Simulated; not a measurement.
Values are calculated unless marked as measured or tabulated.
Problem. These are the eigenvalues of the occupied orbitals of an atom or ion with whole-number occupations (hartree). Code: a radial shooting solver on a logarithmic mesh with Libxc functionals. Model: Dirac Kohn-Sham, BLYP, spin-unpolarised, spherical densities, finite nucleus; Fermi nuclear charge, rms radius of each element as measured or else 0.836 A^(1/3) + 0.57 fm.

| orbital | eigenvalue |
|---|---|
| 1s1/2 | -3855.127 |
| 2s1/2 | -737.1548 |
| 2p1/2 | -711.7559 |
| 2p3/2 | -598.6313 |
| 3s1/2 | -209.1590 |
| 3p1/2 | -197.5317 |
| 3p3/2 | -171.6678 |
| 3d3/2 | -152.7990 |
| 3d5/2 | -147.4223 |
| 4s1/2 | -76.15970 |
| 4p1/2 | -70.95128 |
| 4p3/2 | -64.00597 |
| 4d3/2 | -55.57416 |
| 4d5/2 | -54.23600 |
| 4f5/2 | -43.30615 |
| 4f7/2 | -42.94731 |

Which element is it, and in what charge state? The configuration may be excited. Open shells, if any, fill j = l - 1/2 first.

Solution. Z = 88, radium, charge +31: Ra31+ in [Kr] 4d10 4f11. The list shows which subshells hold electrons but not how many an open one holds; the 1s level, -3855.1 hartree, gives Z - s = 87.8 by -(Z - s)^2/2, which with screening and relativity narrows Z to a few neighbours, and the depths of the outer levels then fix element, charge and occupations together.

Timing: the calculation behind this took 0.1 s of wall time on one thread (processor not recorded).
